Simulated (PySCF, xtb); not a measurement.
oxalic acid (C2H2O4), SMILES O=C(O)C(=O)O.

xtb 6.7.1 with GFN2-xTB at its own geometry gives an orbital gap of 3.26 eV and a dipole moment of 0.04 D.

Geometry: ωB97X-D3(BJ)/def2-SVP. The values are those of a single conformer.

**Question.** What does PBE/def2-TZVP (PySCF) give? (The exact figures need the calculation; the answer reports its results.)

**Answer.** gap 3.52 eV (levels -6.55 and -3.03 eV), dipole 0.00 D.
